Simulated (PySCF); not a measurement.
Species: C6H8F4.
Geometry (PBE0-D3(BJ)/def2-SVP, Å), atoms numbered from 1 in this order:
```
atom  x, y, z in Å
F1     2.9548   -0.0111   -0.1014
C2     1.8830   -0.5728    0.4948
F3     1.6882    0.0801    1.6720
C4     0.6594   -0.4294   -0.3718
C5    -0.5870   -1.0849    0.2472
F6    -0.8250   -2.3223   -0.2991
C7    -1.7170   -0.1002   -0.0075
C8    -1.0165    1.2458    0.1265
C9     0.2832    1.0377   -0.6341
F10    0.0477    1.1972   -1.9858
H11    2.1211   -1.6260    0.7260
H12    0.8633   -0.9112   -1.3394
H13   -0.4433   -1.2291    1.3328
H14   -2.5716   -0.2396    0.6687
H15   -2.0661   -0.2440   -1.0423
H16   -0.7762    1.4547    1.1819
H17   -1.5845    2.0988   -0.2699
H18    1.0804    1.7425   -0.3537
```

Method: TDDFT B3LYP/def2-SVPD, vertical, gas phase, core orbitals frozen in the response (PySCF 2.14.0, density-fitted response routines).

Transition dipole moments from the ground state, in atomic units and in the frame of the coordinates above (overall signs are arbitrary), for the states with f of 0.002 or more among the lowest 7:

```csv
state,E (eV),μx,μy,μz
S1,8.566,0.041,0.090,-0.221
S2,8.721,-0.079,0.019,0.126
S3,8.823,0.117,-0.116,0.164
S4,8.879,0.045,-0.283,0.000
S5,8.913,-0.234,0.135,-0.018
S6,8.988,-0.072,-0.084,-0.045
S7,9.047,0.169,0.156,-0.019
```

(1) Work out the oscillator strengths.

(2) Which bond between heavy atoms lies closest to the direction of the S4 transition dipole?

(3) What angle do the transition dipoles of S3 and S7 make?

Results:

(1) f = (2/3) ΔE |μ|² with ΔE in hartree (27.2114 eV).

| state | \|μ\|² (au) | \|μ\| (D) | f |
| --- | --- | --- | --- |
| S1 | 0.059 | 0.62 | 0.012 |
| S2 | 0.022 | 0.38 | 0.005 |
| S3 | 0.054 | 0.59 | 0.012 |
| S4 | 0.082 | 0.73 | 0.018 |
| S5 | 0.073 | 0.69 | 0.016 |
| S6 | 0.014 | 0.31 | 0.003 |
| S7 | 0.053 | 0.59 | 0.012 |

(2) C4–C9, at 11° from it; next C5–F6 at 30°.

(3) |cos θ| = |μa·μb| / (|μa| |μb|) = 0.03, so θ ≈ 88° (taken between 0 and 90°, since the signs are arbitrary).

The vertical ionisation energy (ΔSCF) is 11.22 eV, 2.18 eV above S7.

One conformer stands for the species.

Without π bonds the low states may be Rydberg-like; a valence basis with one diffuse set may place them up to an eV too high.

Cost: the TDDFT B3LYP/def2-SVPD run behind this (18 atoms in its input) took 6.6 min of wall time on one thread of Intel Xeon 6975P-C, with a peak memory of 1.1 GiB. The host was shared with other jobs, which can slow a run.
